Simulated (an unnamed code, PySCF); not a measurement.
System: tert-butylsilane, C4H12Si (charge 0, singlet). SMILES: CC(C)(C)[SiH3]
Geometry: optimised at B3LYP-D3(BJ)/def2-TZVP (unnamed code).

PBE beside other levels, property by property. Correlated levels leave the core frozen unless marked. UHF or UKS for open shells. Spin-orbit coupling is left out. No relativistic terms. Basis-set limits of correlation are two-point, X^-3; Hartree-Fock from the larger set. The bracket is a focal-point correction in the basis named. Rows marked 298 K are enthalpies with B3LYP-D3(BJ) harmonic zero-point and thermal terms. Atomisation energies are electronic, to ground-state atoms; the column to compare with has the core term from cc-pwCVTZ added, other frozen-core levels have none. Frequencies are from the unnamed code or PySCF. The coupled-cluster column (unnamed code) is a level with limits of its own: (a) RI-MP2/CBS(cc-pV(T+d)Z,cc-pV(Q+d)Z)+[CCSD(T)-MP2]/cc-pV(D+d)Z; (b) RI-MP2/CBS(cc-pV(T+d)Z,cc-pV(Q+d)Z)+[CCSD(T)-MP2]/cc-pV(T+d)Z; (c) CCSD(T)/CBS(cc-pV(T+d)Z,cc-pV(Q+d)Z).

| property | CAM-B3LYP/def2-TZVPD (unnamed code) | wB97X-V/def2-TZVPD (unnamed code) | RI-MP2/CBS(cc-pV(T+d)Z,cc-pV(Q+d)Z) (unnamed code) | coupled cluster |
|---|---|---|---|---|
| C-H bond dissociation enthalpy, 298 K, to [CH2]C(C)(C)[SiH3] + H atom (kcal/mol) | 97.1 | 98.5 | 99.9 | 99.9 (b) |
| H-Si bond dissociation enthalpy, 298 K, to CC(C)(C)[SiH2] + H atom (kcal/mol) | 91.7 | 92.9 | 90.9 | 93.2 (b) |
| atomisation energy (kcal/mol) | 1506.3 | 1511.3 | 1515.4 | 1513.4 (c) |
| C-Si bond dissociation enthalpy, 298 K, to [SiH3] (SiH3) + C[C](C)C (kcal/mol) | 70.7 | 78.6 | 84.8 | 80.6 (a) |

Q: What does PBE/def2-TZVPD (unnamed code) give for each property, and on which side of coupled cluster does it fall?

A: 
- C-H bond dissociation enthalpy, 298 K, to [CH2]C(C)(C)[SiH3] + H atom: PBE lies 5.9 kcal/mol below coupled cluster; PBE gives 94.0 kcal/mol.
- H-Si bond dissociation enthalpy, 298 K, to CC(C)(C)[SiH2] + H atom: PBE lies 6.9 kcal/mol below coupled cluster; PBE gives 86.3 kcal/mol.
- atomisation energy: PBE lies 1.8 kcal/mol below coupled cluster; PBE gives 1511.6 kcal/mol.
- C-Si bond dissociation enthalpy, 298 K, to [SiH3] (SiH3) + C[C](C)C: PBE lies 11.1 kcal/mol below coupled cluster; PBE gives 69.5 kcal/mol.
